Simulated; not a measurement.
Program: an electronic-structure code. Geometries: PBE0-D4/def2-TZVP. ΔE: electronic, gas phase. CCSD(T)/CBS adds triple-zeta CCSD(T) − MP2 to the extrapolated MP2 energy (def2 sets, frozen cores). This one scheme is used for every species. DFT in def2-TZVPP. B3LYP here is the variant with VWN-RPA as its local correlation; programs differ in this. HSE06 is defined as in plane-wave codes. One conformer a species, not always the lowest.

Consider the ligand exchange at the Al–N bond: `[SiH3][N]([SiH3])[AlH][SH]` + CH₃OH → `C[O][AlH][SH]` + `[SiH3]N[SiH3]`.

`[SiH3][N]([SiH3])[AlH][SH]`:

```xyz
13

Si   -0.448   -0.992    1.109
N     0.068   -0.004   -0.221
Si    0.401   -0.817   -1.721
Al    0.304    1.767   -0.077
S    -0.184    2.779    1.793
H     0.618   -1.137    2.137
H    -1.641   -0.404    1.778
H    -0.803   -2.342    0.595
H     1.422   -1.884   -1.537
H     0.913    0.183   -2.694
H    -0.826   -1.451   -2.275
H     0.873    2.615   -1.271
H    -0.696    1.687    2.385
```

CH₃OH:

Cartesian coordinates in Å:
```
C 0.019 -0.239 -0.264
O -0.076 0.222 1.065
H 0.022 -1.329 -0.224
H 0.945 0.086 -0.754
H -0.833 0.078 -0.878
H -0.078 1.181 1.055
```

`C[O][AlH][SH]`:

```xyz
9

C     0.628    1.283   -0.148
O     0.084    0.438    0.818
Al   -0.640   -1.074    0.897
S    -0.935   -2.269   -0.909
H     0.602    0.848   -1.155
H     0.076    2.228   -0.176
H     1.672    1.508    0.094
H    -1.105   -1.621    2.292
H    -0.383   -1.342   -1.712
```

`[SiH3]N[SiH3]`:

Z-matrix (Å, degrees):
```
Si
N 1 1.726
H 1 1.490 2 112.6
H 1 1.484 2 107.4 3 119.9
H 1 1.489 2 110.9 3 -120.0
Si 2 1.726 1 128.9 3 -109.8
H 2 1.011 1 115.5 3 66.2
H 6 1.490 2 112.6 1 109.8
H 6 1.484 2 107.4 1 -10.1
H 6 1.488 2 110.9 1 -130.1
```

```
             level  ΔE (kcal/mol)  difference from CCSD(T)/CBS
            PBE-D4           -6.8                          0.3
         revPBE-D4           -6.3                          0.8
           BLYP-D4           -8.6                         -1.5
         r2SCAN-D4           -7.9                         -0.8
            B97M-V           -8.7                         -1.6
           PBE0-D4           -6.7                          0.4
          B3LYP-D4           -8.6                         -1.5
        r2SCANh-D4           -7.8                         -0.7
          HSE06-D4           -6.7                          0.4
          BHLYP-D4           -8.4                         -1.3
      CAM-B3LYP-D4           -9.7                         -2.6
           ωB97X-V           -8.4                         -1.3
           ωB97M-V           -7.9                         -0.8
            B2PLYP           -9.9                         -2.8
          PBE-QIDH           -7.4                         -0.3
               PBE           -8.5                         -1.4
            revPBE           -9.3                         -2.2
              BLYP          -11.9                         -4.8
              PBE0           -8.3                         -1.2
             B3LYP          -11.4                         -4.3
           r2SCAN0           -8.3                         -1.2
             HSE06           -8.2                         -1.1
             BHLYP          -11.3                         -4.2
         CAM-B3LYP          -11.4                         -4.3
           LC-ωPBE           -9.1                         -2.0
RPA@PBE/def2-TZVPP           -7.0                          0.1
       HF/def2-SVP          -11.5                         -4.4
      MP2/def2-SVP           -8.1                         -1.0
     CCSD/def2-SVP           -8.5                         -1.4
  CCSD(T)/def2-SVP           -7.8                         -0.7
     HF/def2-TZVPP          -12.1                         -5.0
    MP2/def2-TZVPP           -7.1                          0.0
   CCSD/def2-TZVPP           -8.1                         -1.0
CCSD(T)/def2-TZVPP           -7.2                         -0.1
     HF/def2-QZVPP          -12.2                         -5.1
    MP2/def2-QZVPP           -7.1                          0.0
SCS-MP2/def2-QZVPP           -8.1                         -1.0
      HF/CBS(def2)          -12.2                         -5.1
     MP2/CBS(def2)           -7.0                          0.1
    CCSD/CBS(def2)           -8.0                         -0.9
       CCSD(T)/CBS           -7.1                            0
```

Largest T1 diagnostic among the species: 0.012.

In def2-TZVPP, CCSD(T) changes the Hartree–Fock value by +5.0 kcal/mol (the triples alone add +0.9 kcal/mol) and MP2 changes it by +5.0 kcal/mol. The D4 term adds +2.8 kcal/mol with B3LYP and +1.6 kcal/mol with PBE0; it sums over pairs of atoms, weighted by their polarisabilities, and B3LYP, whose exchange is more repulsive, gets the larger term.

CCSD(T)/CBS has its own doubt, a few kJ/mol and more with outer-core shells, so smaller differences from it don't rank the levels.

Wall times of runs on species here (6 to 13 atoms): revPBE-D4/def2-TZVPP single point (4 runs), 1.1 to 3.1 s each; BHLYP-D4/def2-TZVPP single point (4 runs), 1.3 to 6 s each; B3LYP-D4/def2-TZVPP single point (4 runs), 1.6 to 7 s each; LC-wPBE/def2-TZVPP single point (2 runs), 1.8 to 4.3 s each; MP2/def2-QZVPP single point (2 runs), 7.5 to 14 s each; PBE0-D4/def2-TZVP vibrational analysis (4 runs), 29 s to 2.8 min each. They ran on 2 to 4 threads of AMD EPYC 9R45 (where recorded). Some hosts were shared, and the program was a development build.
